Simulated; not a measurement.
A set of 12 reactions (ligand exchange), with CCSD(T)/CBS values in kJ/mol:

```tsv
reaction	ΔE
`O[Si](O)(Cl)C[SiH2]Cl` + H–F → `O[Si](O)(F)Cl` + `C[SiH2]Cl`	-124.7
`N=C[SiH](N)F` + `[NH2][GeH2][NH2]` → `[NH2][GeH2][NH][SiH](N)F` + `C=N`	-98.1
`N=C(F)O[SiH3]` + `[OH][GaH][Br]` → `[SiH3][O][GaH][Br]` + `N=C(O)F`	-33.5
`N#C[SiH2]Cl` + PH₃ → `N#C[SiH2]P` + HCl	66.8
`F[CH2][Zn][F]` + `OB(O)O` → `OB(O)[O][Zn][F]` + `CF`	-61.6
`[AlH2]/[CH]=C1/C[SiH2]1` + `CC(O)O` → `CC(O)[O][AlH2]` + `C=C1C[SiH2]1`	-121.1
`C[O][AlH][SH]` + `BN` → `B[NH][AlH][O]C` + H₂S	44.5
`O[SiH2][AsH2]` + `C[SeH]` → `C[Se][AsH2]` + `O[SiH3]`	-5.9
`C[O][Zr]([CH3])([Cl])[Cl]` + `CC(C)(C)N` → `C[O][Zr]([Cl])([Cl])[NH]C(C)(C)C` + CH₄	-124.9
`BSBC` + H–F → `CBF` + `BS`	-76.5
`CS[SiH](O)F` + CH₃OH → `CO[SiH](O)F` + CH₃SH	-55.3
`[NH2][Ti]([F])([F])[F]` + HBr → `[F][Ti]([F])([F])[Br]` + NH₃	-72.3
```

Program: an electronic-structure code. Geometries: PBE0-D4/def2-TZVP. ΔE: electronic, gas phase. CBS: MP2 limit from def2 TZ/QZ plus the TZ coupled-cluster correction, frozen cores. This one scheme is used for every species. Functionals use def2-TZVPP. B3LYP here is the variant with VWN-RPA as its local correlation; programs differ in this. Elements past krypton have def2 core potentials. For As, Br, Ga, Ge, Se, Ti, Zr outer-core shells are correlated without core-valence functions, which leaves a few kJ/mol of doubt a bond. Scalar relativity is left out up to krypton. One conformer a species, not always the lowest.

Task: Give the mean, mean absolute and largest difference (level minus CCSD(T)/CBS, kJ/mol) for: PBE-D4, r2SCAN-D4, PBE0-D4, B3LYP-D4, ωB97X-V, ωB97M-V, r2SCAN, PBE0, HF/def2-TZVPP, CCSD/def2-TZVPP, HF/def2-QZVPP, SCS-MP2/def2-QZVPP, MP2/CBS(def2), CCSD/CBS(def2). (An estimate is asked.)

Result: Computed: 
| level | mean | mean absolute | largest |
| --- | --- | --- | --- |
| PBE-D4 | 4.8 | 7.9 | 23.6 |
| r2SCAN-D4 | -0.9 | 4.2 | 10.8 |
| PBE0-D4 | 3.2 | 5.6 | 15.3 |
| B3LYP-D4 | -0.9 | 4.1 | 12.7 |
| ωB97X-V | 0.0 | 3.1 | -11.4 |
| ωB97M-V | 0.5 | 3.3 | -12.0 |
| r2SCAN | -0.8 | 5.2 | -11.9 |
| PBE0 | 3.4 | 7.0 | 16.7 |
| HF/def2-TZVPP | -6.7 | 15.1 | -41.7 |
| CCSD/def2-TZVPP | -2.2 | 3.8 | -9.4 |
| HF/def2-QZVPP | -7.6 | 15.8 | -44.2 |
| SCS-MP2/def2-QZVPP | -2.4 | 3.8 | -7.2 |
| MP2/CBS(def2) | 0.1 | 3.6 | 7.8 |
| CCSD/CBS(def2) | -0.2 | 2.8 | -6.2 |

The largest T1 diagnostic in the set is 0.024, for `[NH2][Ti]([F])([F])[F]` (customary mark 0.02).

CCSD(T)/CBS is a level of theory with its own doubt, and the functionals carry their triple-zeta basis error, so these figures describe this set and don't rank the functionals.

Wall-clock times of runs on species here (2 to 23 atoms): PBE-D4/def2-TZVPP single point (47 runs), 0.2 to 7 s each on 2 to 4 threads, plus one NVIDIA H100 GPU for 3 of the runs; B97M-V/def2-TZVPP single point (40 runs), 0.45 to 22 s each on 2 to 4 threads, plus one NVIDIA H100 GPU for one of the runs; CCSD(T)/def2-QZVPP single point (16 runs), 0.75 to 87 s each on 2 to 4 threads, plus one NVIDIA H100 GPU for 3 of the runs; PBE0-D4/def2-TZVP vibrational analysis (39 runs), 1.2 s to 5.1 min each on 2 to 4 threads, plus one NVIDIA H100 GPU for one of the runs. They ran on various AMD EPYC, Arm Neoverse and Intel Xeon processors (where recorded). Some hosts and some GPUs were shared, and the program was a development build.
